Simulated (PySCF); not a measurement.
Ga(H)2(OH)(AsH3) (AsGaH6O), SMILES [AsH3].[GaH2][OH] (of its parts, which are bonded in the computed structure), neutral, multiplicity 1.

The structure is a stationary point at PBE0-D3(BJ)/def2-SVP. The structure was generated by enumeration; whether it is a known compound was not checked.

All values below come from TDA-PBE/def2-SVPD in PySCF.

Vertical excitations. The molecule is in vacuum.

```tsv
state	energy (eV)	λ (nm)	f	main pairs
S1	5.40	230	0.013	HOMO→LUMO 70 %, HOMO→LUMO+1 28 %
S2	5.64	220	0.004	HOMO→LUMO+2 58 %, HOMO−1→LUMO 39 %
S3	5.67	219	0.003	HOMO−1→LUMO 50 %, HOMO→LUMO+2 38 %
S4	5.79	214	0.061	HOMO→LUMO+1 29 %, HOMO−1→LUMO+1 25 %, HOMO−1→LUMO+2 18 %, HOMO→LUMO+3 10 %
S5	5.80	214	0.034	HOMO−1→LUMO+1 68 %, HOMO→LUMO+3 12 %, HOMO→LUMO+1 12 %
S6	5.93	209	0.034	HOMO−1→LUMO+2 72 %, HOMO→LUMO+3 19 %
S7	6.09	204	0.074	HOMO→LUMO+3 54 %, HOMO→LUMO+1 14 %, HOMO→LUMO 9 %
S8	6.28	198	0.016	HOMO−1→LUMO+3 95 %
S9	6.42	193	0.010	HOMO−2→LUMO 91 %
S10	6.64	187	0.005	HOMO−2→LUMO+2 72 %, HOMO−2→LUMO+1 15 %
T1	5.09	244	0	HOMO→LUMO 50 %, HOMO→LUMO+1 49 %
T2	5.21	238	0	HOMO→LUMO+1 50 %, HOMO→LUMO 49 %
T3	5.37	231	0	HOMO→LUMO+2 94 %
T4	5.45	228	0	HOMO−1→LUMO 96 %
```
Triplets are in the Tamm–Dancoff approximation.
